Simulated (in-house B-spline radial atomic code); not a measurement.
# Ionising neutral copernicium with different functionals

Computed with a B-spline radial code for spherical atoms: scalar-relativistic (spin-free X2C) Hamiltonian, Fermi nucleus of rms radius 6.07159 fm, spin-polarised at highest spin, spherical fractional occupations for the functionals, and exact exchange of hybrids averaged over the configuration. The ionisation energy is the difference of two self-consistent energies, [Rn] 5f14 6d10 7s2 → [Rn] 5f14 6d10 7s1, without Breit or QED terms; ε is the level of the shell that loses the electron (its least bound occupied spin orbital). There is no spin-orbit coupling in this Hamiltonian.

```tsv
method	rung	ΔSCF (eV)	-ε(7s) (eV)
PBE0	global hybrid	12.96	10.15
B3LYP	global hybrid	13.12	10.03
TPSSh	global hybrid	13.02	9.59
BHandHLYP	global hybrid	?	?
r2SCAN0	global hybrid	13.06	10.43
B97-1	global hybrid	12.96	9.92
HSE06	range-separated hybrid	?	?
wB97X	range-separated hybrid	12.70	12.20
CAM-B3LYP	range-separated hybrid	12.95	11.41
LC-wPBE	range-separated hybrid	12.62	12.48
```

(1) What does HSE06 give?

(2) What does BHandHLYP give?

(3) Among the functionals, which spreads more, the ΔSCF values or the orbital energies?

Answers

(1) ΔSCF 12.98 eV, and -ε(7s) = 9.76 eV.

(2) ΔSCF 12.71 eV, and -ε(7s) = 10.99 eV.

(3) The orbital energies: ΔSCF values span about 0.50 eV and the orbital energies 2.90 eV; here energy differences depend much less on the functional than eigenvalues do.

Timing: 10 timed runs behind this needed 1.3 to 13 s of wall time each (median 1.9 s), on one thread (processor not recorded).
